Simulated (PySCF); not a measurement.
Input for PySCF:
```python
from pyscf import gto, scf, dft

mol = gto.Mole()
mol.atom = '''
    O     0.009570    0.002064    0.113389
    H    -0.055794    0.763622   -0.466128
    H    -0.020764   -0.780134   -0.440983
'''
mol.basis = 'def2-svp'
mol.charge = 0
mol.spin = 0
mol.verbose = 4
mol.build()

mf = dft.RKS(mol)
mf.xc = 'r2scan'
mf.kernel()
```

Estimate the number of basis functions that PySCF with R2SCAN/def2-SVP returns for this input.

24

Give the dipole moment at the level R2SCAN/def2-SVP.

1.97 D

Predict the nuclear repulsion energy from R2SCAN/def2-SVP.

9.1695 Eh

What Mulliken (on the basis functions themselves) charges in atom order does R2SCAN/def2-SVP give?

O1 -0.32, H2 0.16, H3 0.16

Predict the total energy from R2SCAN/def2-SVP.

-76.3170 Eh

Predict the HOMO-LUMO gap from R2SCAN/def2-SVP.

8.65 eV
